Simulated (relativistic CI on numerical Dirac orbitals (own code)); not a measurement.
**Po LXXVII: computed level list**

Calculated at this level of theory: Dirac-Coulomb-Breit CI, KLI orbitals optimised for each configuration, model QED, unscaled Slater integrals (own radial code, finite nucleus).

Configuration list (outside the closed core 1s2): 2s²2p⁴, 2s2p⁵, 2p⁶, 2s²2p³3s, 2p⁵3s, 2s²2p³3p, 2p⁵3p, 2p⁵3d, 2s²2p³3d, 2s2p⁴3s, 2s2p⁴3p, 2s2p⁴3d, 2s²2p³4s, 2s²2p³4p, 2s²2p³4d, 2s²2p³4f, 2s²2p²3s², 2s²2p²3s3p, 2s²2p³5s, 2s²2p²3s3d, 2s2p⁴4s, 2s²2p³5p, 2s²2p²3p², 2s²2p³5d, 2s²2p³5f, 2s²2p³5g, 2s2p⁴4p, 2s²2p²3p3d, 2s2p⁴4d, 2s2p⁴4f, 2s2p³3s², 2s²2p²3d², 2s2p³3s3p, 2s2p³3s3d, 2s2p³3p², 2s2p³3p3d. Levels of other configurations are missing.

The lowest level is 2s²2p⁴ ³P2, with 68 % of that term; Hund's rules for 2s²2p⁴ give ³P with J = 2, in agreement.

| No. | Configuration | Term | J | E (Ry) | % | Landé g | jj configuration (%) |
| --- | --- | --- | --- | --- | --- | --- | --- |
| 1 | 2s²2p⁴ | ³P | 2 | 0.00 | 68 | 1.291 | 2p3/2^2 (100) |
| 2 | 2s²2p⁴ | ¹S | 0 | 5.45 | 66 |  | 2p3/2^2 (100) |
| 3 | 2s²2p⁴ | ³P | 1 | 186.58 | 100 | 1.459 | 2p1/2 2p3/2^3 (100) |
| 4 | 2s²2p⁴ | ¹D | 2 | 187.93 | 68 | 1.111 | 2p1/2 2p3/2^3 (100) |
| 5 | 2s2p⁵ | ³P° | 2 | 223.43 | 100 | 1.449 | 2s 2p3/2^3 (100) |
| 6 | 2s2p⁵ | ¹P° | 1 | 230.95 | 64 | 1.138 | 2s 2p3/2^3 (100) |
| 7 | 2s²2p⁴ | ³P | 0 | 377.22 | 65 |  | 2p3/2^4 (100) |
| 8 | 2s2p⁵ | ³P° | 0 | 411.19 | 100 |  | 2s 2p1/2 2p3/2^4 (100) |
| 9 | 2s2p⁵ | ³P° | 1 | 414.25 | 64 | 1.255 | 2s 2p1/2 2p3/2^4 (100) |
| 10 | 2p⁶ | ¹S | 0 | 457.66 | 99 |  | closed (99) |
| 11 | 2p³(2P°)3s | ³P° | 2 | 819.01 | 49 | 1.467 | 2p3/2 3s (100) |
| 12 | 2p³(2P°)3s | ¹P° | 1 | 819.81 | 33 | 1.123 | 2p3/2 3s (100) |
| 13 | 2p³(2P°)3p | ³P | 1 | 830.10 | 33 | 1.453 | 2p3/2 3p1/2 (100) |
| 14 | 2p³(2P°)3p | ³D | 2 | 830.16 | 26 | 1.135 | 2p3/2 3p1/2 (100) |
| 15 | 2p³(2P°)3p | ³D | 3 | 883.67 | 51 | 1.305 | 2p3/2 3p3/2 (100) |
| 16 | 2p³(4S°)3p | ³P | 1 | 883.74 | 34 | 1.313 | 2p3/2 3p3/2 (100) |
| 17 | 2p³(2P°)3p | ³P | 2 | 886.30 | 46 | 1.301 | 2p3/2 3p3/2 (100) |
| 18 | 2p³(2D°)3p | ³P | 0 | 888.65 | 69 |  | 2p3/2 3p3/2 (100) |
| 19 | 2p³(2P°)3d | ³D° | 2 | 894.00 | 33 | 1.024 | 2p3/2 3d3/2 (100) |
| 20 | 2p³(2P°)3d | ³F° | 3 | 894.67 | 27 | 1.050 | 2p3/2 3d3/2 (99) |
| 21 | 2p³(2P°)3d | ³D° | 1 | 895.03 | 36 | 1.054 | 2p3/2 3d3/2 (100) |
| 22 | 2p³(2P°)3d | ³P° | 0 | 895.48 | 65 |  | 2p3/2 3d3/2 (100) |
| 23 | 2p³(2P°)3d | ³F° | 4 | 906.94 | 52 | 1.225 | 2p3/2 3d5/2 (100) |
| 24 | 2p³(4S°)3d | ³D° | 2 | 907.98 | 34 | 1.206 | 2p3/2 3d5/2 (100) |
| 25 | 2p³(2P°)3d | ³D° | 3 | 909.29 | 49 | 1.202 | 2p3/2 3d5/2 (99) |
| 26 | 2p³(4S°)3d | ³D° | 1 | 910.48 | 31 | 1.083 | 2p3/2 3d5/2 (100) |
| 27 | 2p³(4S°)3s | ⁵S° | 2 | 1004.41 | 55 | 1.567 | 2p1/2 2p3/2^2 3s (100) |
| 28 | 2p³(4S°)3s | ³S° | 1 | 1005.49 | 55 | 1.286 | 2p1/2 2p3/2^2 3s (100) |
| 29 | 2p³(2D°)3s | ³D° | 3 | 1006.19 | 100 | 1.287 | 2p1/2 2p3/2^2 3s (100) |
| 30 | 2p³(2D°)3s | ¹D° | 2 | 1007.01 | 67 | 1.006 | 2p1/2 2p3/2^2 3s (100) |
| 31 | 2p³(2P°)3s | ³P° | 0 | 1011.17 | 100 |  | 2p1/2 2p3/2^2 3s (100) |
| 32 | 2p³(2P°)3s | ³P° | 1 | 1011.43 | 67 | 1.287 | 2p1/2 2p3/2^2 3s (100) |
| 33 | 2p³(4S°)3p | ⁵P | 1 | 1015.15 | 46 | 1.622 | 2p1/2 2p3/2^2 3p1/2 (100) |
| 34 | 2p³(2D°)3p | ³F | 2 | 1015.73 | 34 | 1.182 | 2p1/2 2p3/2^2 3p1/2 (100) |
| 35 | 2p³(2D°)3p | ³F | 3 | 1016.90 | 44 | 1.066 | 2p1/2 2p3/2^2 3p1/2 (100) |
| 36 | 2p³(2D°)3p | ³P | 2 | 1020.83 | 49 | 1.284 | 2p1/2 2p3/2^2 3p1/2 (99) |
| 37 | 2p³(2P°)3p | ³D | 1 | 1021.71 | 74 | 0.620 | 2p1/2 2p3/2^2 3p1/2 (100) |
| 38 | 2p³(2P°)3p | ³P | 0 | 1026.22 | 65 |  | 2p1/2 2p3/2^2 3p1/2 (99) |
| 39 | 2s2p⁴(3P)<4P>3s | ⁵P | 3 | 1036.15 | 69 | 1.515 | 2s 2p3/2^2 3s (100) |
| 40 | 2s2p⁴(3P)<4P>3s | ³P | 2 | 1038.89 | 58 | 1.351 | 2s 2p3/2^2 3s (99) |
| 41 | 2s2p⁴(1S)<2S>3s | ³S | 1 | 1045.96 | 65 | 1.965 | 2s 2p3/2^2 3s (99) |
| 42 | 2s2p⁴(3P)<2P>3s | ¹P | 1 | 1046.67 | 34 | 0.955 | 2s 2p3/2^2 3s (99) |
| 43 | 2s2p⁴(3P)<2P>3s | ³P | 2 | 1047.33 | 58 | 1.343 | 2s 2p3/2^2 3s (99) |
| 44 | 2s2p⁴(3P)<4P>3p | ⁵P° | 2 | 1047.89 | 29 | 1.559 | 2s 2p3/2^2 3p1/2 (100) |
| 45 | 2s2p⁴(3P)<4P>3p | ³D° | 3 | 1047.91 | 41 | 1.295 | 2s 2p3/2^2 3p1/2 (100) |
| 46 | 2s2p⁴(1S)<2S>3s | ¹S | 0 | 1049.36 | 65 |  | 2s 2p3/2^2 3s (100) |
| 47 | 2s2p⁴(1S)<2S>3p | ³P° | 1 | 1057.29 | 50 | 1.302 | 2s 2p3/2^2 3p1/2 (100) |
| 48 | 2s2p⁴(1S)<2S>3p | ³P° | 0 | 1057.39 | 77 |  | 2s 2p3/2^2 3p1/2 (100) |
| 49 | 2s2p⁴(3P)<2P>3p | ³P° | 1 | 1057.39 | 33 | 1.289 | 2s 2p3/2^2 3p1/2 (100) |
| 50 | 2s2p⁴(3P)<2P>3p | ³D° | 2 | 1057.50 | 30 | 1.029 | 2s 2p3/2^2 3p1/2 (100) |
| 51 | 2p³(4S°)3p | ⁵P | 3 | 1069.14 | 55 | 1.366 | 2p1/2 2p3/2^2 3p3/2 (100) |
| 52 | 2p³(4S°)3p | ³P | 0 | 1069.20 | 100 |  | 2p1/2 2p3/2^2 3p3/2 (100) |
| 53 | 2p³(4S°)3p | ³P | 2 | 1069.37 | 39 | 1.409 | 2p1/2 2p3/2^2 3p3/2 (100) |
| 54 | 2p³(2D°)3p | ¹P | 1 | 1070.44 | 51 | 0.951 | 2p1/2 2p3/2^2 3p3/2 (100) |
| 55 | 2p³(2D°)3p | ³F | 4 | 1070.76 | 100 | 1.211 | 2p1/2 2p3/2^2 3p3/2 (100) |
| 56 | 2p³(2D°)3p | ³D | 3 | 1070.82 | 71 | 1.199 | 2p1/2 2p3/2^2 3p3/2 (100) |
| 57 | 2p³(2D°)3p | ³P | 1 | 1074.14 | 78 | 1.440 | 2p1/2 2p3/2^2 3p3/2 (100) |
| 58 | 2p³(2D°)3p | ¹D | 2 | 1074.98 | 50 | 1.126 | 2p1/2 2p3/2^2 3p3/2 (100) |
| 59 | 2p³(2P°)3p | ³P | 1 | 1076.94 | 52 | 1.490 | 2p1/2 2p3/2^2 3p3/2 (100) |
| 60 | 2p³(2P°)3p | ³D | 2 | 1076.99 | 41 | 1.129 | 2p1/2 2p3/2^2 3p3/2 (100) |
| 61 | 2p³(4S°)3d | ⁵D° | 1 | 1080.14 | 48 | 1.036 | 2p1/2 2p3/2^2 3d3/2 (100) |
| 62 | 2p³(2D°)3d | ³F° | 2 | 1080.23 | 41 | 1.040 | 2p1/2 2p3/2^2 3d3/2 (100) |
| 63 | 2p³(4S°)3d | ⁵D° | 0 | 1080.35 | 55 |  | 2p1/2 2p3/2^2 3d3/2 (100) |
| 64 | 2p³(2D°)3d | ³G° | 3 | 1080.64 | 42 | 1.053 | 2p1/2 2p3/2^2 3d3/2 (100) |
| 65 | 2p³(2D°)3d | ³G° | 4 | 1081.61 | 50 | 1.013 | 2p1/2 2p3/2^2 3d3/2 (100) |
| 66 | 2p³(2D°)3d | ³F° | 3 | 1082.99 | 40 | 1.113 | 2p1/2 2p3/2^2 3d3/2 (99) |
| 67 | 2p³(2D°)3d | ³D° | 2 | 1083.25 | 39 | 1.184 | 2p1/2 2p3/2^2 3d3/2 (99) |
| 68 | 2p³(2D°)3d | ³P° | 1 | 1083.78 | 46 | 1.423 | 2p1/2 2p3/2^2 3d3/2 (99) |
| 69 | 2p³(2P°)3d | ³F° | 2 | 1086.63 | 71 | 0.761 | 2p1/2 2p3/2^2 3d3/2 (99) |
| 70 | 2p³(2P°)3d | ³D° | 1 | 1088.56 | 49 | 0.853 | 2p1/2 2p3/2^2 3d3/2 (98) |

Energies count from the lowest computed level; ° marks odd parity. Percentages are summed over parent terms; the parents shown are those of the largest component, closed shells are left out there, and <> holds an intermediate term. Filled j subshells are mostly left out of the jj labels.

The mean weight of the leading LS term, summed over parents, in these 70 levels is 56 %, and that of the leading jj configuration (from the same eigenvectors) 100 %, so the LS labels are nominal.

At this charge energies of transitions that change n are usually good to better than 1 %, and those within a shell (Δn = 0) to a few per cent.

LS names give the leading component of a level, which can be under half, so a name can repeat, a term be missing and a line seem to break the LS rules.

Run time: the calculation behind this took 4.6 s of wall time on one thread (processor not recorded).
